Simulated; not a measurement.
```yaml
crystal:
  periodic: [false, false, false]
  atoms:
    - {symbol: Cu, position_ang: [1.240265, 0.382571, -0.311865]}
    - {symbol: Cu, position_ang: [-0.998399, 0.554190, 0.693655]}
    - {symbol: I, position_ang: [1.167292, -1.817379, -1.406592]}
    - {symbol: I, position_ang: [-2.040540, -1.572179, 0.033937]}
    - {symbol: I, position_ang: [0.631383, 2.452798, 0.990875]}
basis:
  gaussian: {orbitals: def2-SVPD}
magnetization: {spin_polarized: true, initial_magnetization: 1}
hamiltonian: {xc: {name: HF}}
correlation: {method: mp2, frozen_orbitals: {Cu: 9}}
```

```sh
$ dft run in.yaml --threads 4 --pin off --events-out ev --progress --plain --max-ram 4787MiB
```

It prints (some lines left out):

```
Functional definition: HF
Error: "frozen_orbitals" has no count for I
```

Question: What is wrong with this run?

Answer: Frozen orbitals are typed for one element alone, and the program wants a count for each (the count typed has to fit that element's core, too). The input was rejected before any iteration.

Timing: the calculation behind this (5 atoms in its input) lasted 0.05 s of wall time on 4 threads of Intel Xeon 6975P-C. The host was shared, and the program was a development build.
